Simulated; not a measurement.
Reaction (formal exchange of groups at the Sn–C bond): `[CH3][Sn]([F])([F])[F]` + `C/C(Br)=C\F` → `[F][Sn]([F])([F])[Br]` + `CC(C)=CF`

Program: an electronic-structure code. Geometries: PBE0-D4/def2-TZVP. ΔE: electronic, gas phase. CBS: MP2 limit from def2 TZ/QZ plus the TZ coupled-cluster correction, frozen cores. Functionals use def2-TZVPP. B3LYP here is the variant with VWN-RPA as its local correlation; programs differ in this. Elements past krypton have def2 core potentials. For Br, Sn outer-core shells are correlated without core-valence functions, which leaves a few kJ/mol of doubt a bond. Scalar relativity is left out up to krypton.

```csv
level,ΔE (kJ/mol),difference from CCSD(T)/CBS
r2SCAN-D4,-100.3,-2.5
PBE0-D4,-99.3,-1.5
B3LYP-D4,-97.7,0.1
B2PLYP,-96.3,1.5
PBE0,-99.3,-1.5
MP2/def2-TZVPP,-88.2,9.6
SCS-MP2/def2-TZVPP,-90.4,7.4
CCSD(T)/def2-TZVPP,-91.2,6.6
HF/CBS(def2),-122.5,-24.7
CCSD/CBS(def2),-101.0,-3.2
CCSD(T)/CBS,-97.8,0
```

Largest T1 diagnostic among the species: 0.014.

From PBE to PBE0 (25 % exact exchange), in def2-TZVPP and without D4, ΔE moves by −6.6 kJ/mol. In def2-TZVPP, CCSD(T) changes the Hartree–Fock value by +28.3 kJ/mol (the triples alone add +3.2 kJ/mol) and MP2 changes it by +31.3 kJ/mol.

CCSD(T)/CBS has its own doubt, a few kJ/mol and more with outer-core shells, so smaller differences from it don't rank the levels.

Wall-clock times of runs on species here (5 to 12 atoms): PBE0-D4/def2-TZVPP single point (4 runs), 1.8 to 2.9 s each; CCSD(T)/def2-TZVPP single point (4 runs), 84 s to 3.1 min each. They ran on 4 threads of Arm Neoverse V1 or Intel Xeon Platinum 8488C (where recorded). Some hosts were shared with other jobs. The program was a development build.
